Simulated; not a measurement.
Species: the rutherfordium ion Rf2+. Configuration: [Rn] 5f14 7s2.

All-electron calculation, scalar-relativistic Kohn-Sham, PBE, spin-polarised, spherical densities, finite nucleus; Fermi nuclear charge, rms radius 5.95 fm (estimated from 0.836 A^(1/3) + 0.57 fm). Program: a radial shooting solver on a logarithmic mesh with Libxc functionals.

Energy parts (eV):
total: -1046554.80
kinetic: 1308924.49
electron-nucleus: -2719281.37
Hartree: 379911.93
exchange-correlation: -16109.85

Orbitals (lengths in bohr, moments of r in powers of bohr; <r^-3> diverges for s and p1/2; r(max) is where P^2 peaks; r(90%) holds 90 % of the orbital's charge):
[
 {"orbital": "1s", "occ.": "2", "eigenvalue (eV)": "-157664.1", "<r^-3>": "-", "r(90%)": "0.0211", "<r^4>": "9.865e-08", "r(max)": "0.006353"},
 {"orbital": "2s", "occ.": "2", "eigenvalue (eV)": "-30997.99", "<r^-3>": "-", "r(90%)": "0.0742", "<r^4>": "0.00001262", "r(max)": "0.03947"},
 {"orbital": "2p", "occ.": "6", "eigenvalue (eV)": "-24430.90", "<r^-3>": "81660", "r(90%)": "0.0752", "<r^4>": "0.00001338", "r(max)": "0.03521"},
 {"orbital": "3s", "occ.": "2", "eigenvalue (eV)": "-8136.915", "<r^-3>": "-", "r(90%)": "0.180", "<r^4>": "0.0004447", "r(max)": "0.1129"},
 {"orbital": "3p", "occ.": "6", "eigenvalue (eV)": "-6362.131", "<r^-3>": "20810", "r(90%)": "0.194", "<r^4>": "0.0005948", "r(max)": "0.1190"},
 {"orbital": "3d", "occ.": "10", "eigenvalue (eV)": "-5108.179", "<r^-3>": "2028", "r(90%)": "0.183", "<r^4>": "0.0004697", "r(max)": "0.09804"},
 {"orbital": "4s", "occ.": "2", "eigenvalue (eV)": "-2230.969", "<r^-3>": "-", "r(90%)": "0.374", "<r^4>": "0.008482", "r(max)": "0.2503"},
 {"orbital": "4p", "occ.": "6", "eigenvalue (eV)": "-1654.469", "<r^-3>": "5831", "r(90%)": "0.414", "<r^4>": "0.01274", "r(max)": "0.2739"},
 {"orbital": "4d", "occ.": "10", "eigenvalue (eV)": "-1176.480", "<r^-3>": "529.8", "r(90%)": "0.437", "<r^4>": "0.01556", "r(max)": "0.2764"},
 {"orbital": "4f", "occ.": "14", "eigenvalue (eV)": "-705.8018", "<r^-3>": "123.3", "r(90%)": "0.436", "<r^4>": "0.01512", "r(max)": "0.2350"},
 {"orbital": "5s", "occ.": "2", "eigenvalue (eV)": "-542.4163", "<r^-3>": "-", "r(90%)": "0.739", "<r^4>": "0.1325", "r(max)": "0.5051"},
 {"orbital": "5p", "occ.": "6", "eigenvalue (eV)": "-355.2867", "<r^-3>": "1556", "r(90%)": "0.851", "<r^4>": "0.2310", "r(max)": "0.5695"},
 {"orbital": "5d", "occ.": "10", "eigenvalue (eV)": "-188.3393", "<r^-3>": "120.3", "r(90%)": "0.997", "<r^4>": "0.4315", "r(max)": "0.6318"},
 {"orbital": "5f", "occ.": "14", "eigenvalue (eV)": "-36.3169", "<r^-3>": "16.41", "r(90%)": "1.47", "<r^4>": "2.163", "r(max)": "0.7414"},
 {"orbital": "6s", "occ.": "2", "eigenvalue (eV)": "-96.0151", "<r^-3>": "-", "r(90%)": "1.62", "<r^4>": "2.998", "r(max)": "1.046"},
 {"orbital": "6p", "occ.": "6", "eigenvalue (eV)": "-51.9046", "<r^-3>": "245.7", "r(90%)": "2.08", "<r^4>": "8.118", "r(max)": "1.278"},
 {"orbital": "7s", "occ.": "2", "eigenvalue (eV)": "-20.3036", "<r^-3>": "-", "r(90%)": "4.04", "<r^4>": "114.7", "r(max)": "2.541"}
]

The highest occupied level is 7s at -20.304 eV. For comparison, the ionisation energy in NIST's Atomic Spectra Database is 23.84 eV (theoretical). In exact Kohn-Sham theory the highest level is minus the ionisation energy, but local and semilocal functionals leave it too shallow, through self-interaction and a potential that decays too fast; potentials with the right tail come closer.

Beside tabulated values, note that scalar-relativistic runs lack spin-orbit coupling.

The calculation behind this needed 0.35 s of wall time on one thread (processor not recorded).
